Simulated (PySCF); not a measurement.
# Worked example: oscillator strength and radiative lifetime

BH₃O₃, SMILES B(O)(O)O.

Coordinates come from a TPSSh-D3(BJ)/def2-SVP optimisation. This is a planar conformer of boric acid (Cs) with one O–H turned the opposite way round to the other two. It is not the lowest conformer, in which all the O–H bonds turn the same way round, so the results hold for this conformer only.

TDDFT-LC-ωPBE/def2-SVPD run with PySCF puts the first singlet state with f over 0.02 at 8.87 eV (vertical), with the transition dipole (0.339, 0.162, 0.000) in atomic units.

Find the oscillator strength, the wavelength and the radiative lifetime that this transition would have in vacuum if emission retraced absorption.


|μ|² = 0.1412 au. ΔE = 8.87/27.211 = 0.3260 hartree. f = (2/3) ΔE |μ|² = 0.031 (the program prints 0.031).
λ = 1239.84/8.87 = 140 nm; ν = 71541 cm⁻¹.
Einstein's coefficient A = 0.6670 ν² f s⁻¹ (ν in cm⁻¹) = 1.0e8 s⁻¹, so τ = 1/A = 9.5 ns. This state is S3; the lower singlets have f = 0.000, 0.001. The figure is the radiative limit of this one transition; relaxation, internal conversion, crossing to triplets and a medium change what is measured.
